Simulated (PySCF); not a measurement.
**Computed properties of Al(H)3(HNMe2) (C2H10AlN), SMILES CNC.[AlH3] (of its parts, which are bonded in the computed structure), neutral, multiplicity 1**

Al(H)3(HNMe2) (C2H10AlN), SMILES CNC.[AlH3] (of its parts, which are bonded in the computed structure), neutral, multiplicity 1. Coordinates come from a PBE0-D3(BJ)/def2-SVP optimisation. The structure was generated by enumeration; whether it is a known compound was not checked. One conformer was computed; it need not be the lowest. All values are computed for the isolated molecule unless a solvent is named; none is compared with measurement here.

**Structure.** The optimised structure has Cs symmetry. All 36 harmonic modes at PBE0-D3(BJ)/def2-SVP (PySCF) are real, so it is a minimum.

**Vibrations.** The strongest infrared lines (harmonic, unscaled, degenerate partners summed) lie at 758 cm⁻¹ (447 km/mol, H 92 %), 1846 cm⁻¹ (319 km/mol, H 95 %), 1846 cm⁻¹ (302 km/mol, H 95 %). The softest mode is at 109 cm⁻¹ and the zero-point energy is 73.0 kcal/mol.

**Electronic structure.** r2SCAN/def2-TZVP (PySCF) places the frontier levels at -6.42 and -0.16 eV, a gap of 6.26 eV, and gives a dipole moment of 5.32 D and a mean polarisability of 65.5 bohr³. PBE/def2-TZVP (PySCF) at the same geometry gives -6.11 and -0.69 eV, so its gap is 0.84 eV narrower. An orbital gap is neither the optical nor the fundamental gap.

**Excitations.** TDDFT-B3LYP/def2-SVPD (PySCF) has S1 at 5.98 eV (207 nm, f = 0.014, weak); the most intense of the 10 singlets computed lies at 7.49 eV (f = 0.07). T1 (TDA) is at 5.79 eV. TDDFT-PBE/def2-SVPD (PySCF) puts S1 at 5.32 eV. No vertical singlet excitation falls in the visible range (under 3.1 eV).

**NMR.** GIAO shifts at B3LYP/pcSseg-1 (PySCF) (non-relativistic, atoms alike by connectivity averaged): ¹³C at 41.9 ppm against TMS; ¹H from 1.6 to 4.1 ppm against TMS.
